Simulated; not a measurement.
A basis-limit estimate, worked out

An elementary step of CH7NO2Si, closed shell (CH₅NOSi ([NH2][C]([O])[SiH3]) + H₂O → CH₅NOSi ([NH2][C]([OH])[SiH2]) + H₂O; H–Si, H–O broken or loosened, H–O, O–H formed or tightened). “Start” and “end” are the PBE0-D4/def2-TZVP structures reached by relaxing down either side of its saddle point, with the molecules still in contact.

Basis: def2-TZVPP and def2-QZVPP; cores frozen in the correlated methods.

Energies in eV:

| quantity | end | start |
| --- | --- | --- |
| Hartree–Fock, triple zeta (X = 3) | -14561.41844 | -14562.84441 |
| Hartree–Fock, quadruple zeta (X = 4) | -14561.96134 | -14563.40146 |
| MP2 correlation, X = 3 | -27.13389 | -27.07947 |
| MP2 correlation, X = 4 | -29.17630 | -29.12918 |
| CCSD(T) correlation, X = 3 | -29.28311 | -29.09972 |

Question: Work out the step energy at the basis limit: extrapolate Hartree–Fock as E(X) = E∞ + A exp(−7.88 √X) and the MP2 correlation as E(X) = E∞ + B X^−2.97 (the exponents that Neese and Valeev fitted for def2-TZVPP and QZVPP), then add CCSD(T) − MP2 in triple zeta.

Answer: Each step is linear, so take the differences first (end − start): Hartree–Fock 1.42597 (X = 3) and 1.44012 (X = 4); MP2 correlation -0.05442 and -0.04712; CCSD(T) correlation -0.18339.
Two points give E∞ = E(4) + w [E(4) − E(3)], with w = 1/(exp(7.88 (2 − √3)) − 1) = 0.1377 for Hartree–Fock and w = 1/((4/3)^2.97 − 1) = 0.7407 for the correlation.
Hartree–Fock: 1.44012 + 0.1377 × 0.01415 = 1.4421 eV.
MP2 correlation: -0.04712 + 0.7407 × 0.00730 = -0.0417 eV.
CCSD(T) − MP2: -0.18339 − (-0.05442) = -0.1290 eV.
Sum: 1.4421 + (-0.0417) + (-0.1290) = 1.2714 eV, or 29.32 kcal/mol. Plain CCSD(T) in triple zeta gives 1.2426 eV, so the larger basis shifts the result by 0.0288 eV.

No T1 diagnostic of these runs exceeds 0.017.

Labels in which every atom is bracketed show which atoms are joined, not bond orders.

For scale, one of the runs: CCSD(T)/def2-TZVPP, 264 basis functions, launched by `dft run in.yaml --threads 8 --pin off --events-out ev --progress --plain --max-ram 19148MiB`. Hardware: 8 CPU threads of an Arm Neoverse V1, shared host. Wall time 2.4 min; peak host memory 6.7 GiB.
